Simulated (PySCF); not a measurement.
Excitation energy of Po²⁺ by level of theory

Po²⁺ [Xe] 4f14 5d10 6s2 6p2 (3P) → Po²⁺ [Xe] 4f14 5d10 6s2 6p1 7s1 (3P), as a difference of total energies. Calculation: PySCF 2.14, in aug-cc-pVTZ-DK3 (9s8p6d3f, 84 functions); scalar relativity by spin-free X2C-1e. Correlated levels: valence: [Xe] 4f14 5d10 frozen. The calculations carry no spin-orbit coupling.

| method | excitation energy (eV) |
| --- | --- |
| UHF | 11.658 |
| LDA | 11.471 |
| PBE | 11.303 |
| PBE0 | 11.529 |
| r2SCAN | 11.746 |
| TPSS | 11.438 |
| B3LYP | 11.474 |
| MP2 (valence) | 11.627 |
| SCS-MP2 (valence) | 11.646 |

How much does correlation contribute at MP2 (valence)?

11.627 − (11.658) = -0.031 eV, measured against UHF.

Spin-orbit coupling is strong in these open shells (close to jj coupling). The scalar numbers leave it out and a first-order estimate fails, so it can dominate the gap to the real levels.

The promoted electron is Rydberg-like, and one or two diffuse shells describe it only roughly, which tends to raise the upper state.
